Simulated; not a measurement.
Harmonic frequencies (cm⁻¹) at PBE0-D4/def2-TZVP from the program: 139, 195, 249, 259, 338, 356, 366, 660, 764, 771, 798, 879, 908, 912, 951, 1570, 2243, 3525, 3626, 3728, 3909.

Each molecule was computed in one conformer, which needn't be the lowest.

Question: Which molecule is it?
A. `F[SiH][SiH3]`•
B. `[NH][SiH](N)O`•
C. `[O][SiH](O)O`•
D. `[SiH3][O][InH]`•

Answer: B.

Wall times of runs on species here: PBE0-D4/def2-TZVP vibrational analysis (4 runs), 64 s to 4.1 min each. They ran on 2 to 4 threads (processor not recorded). Development build of the program.
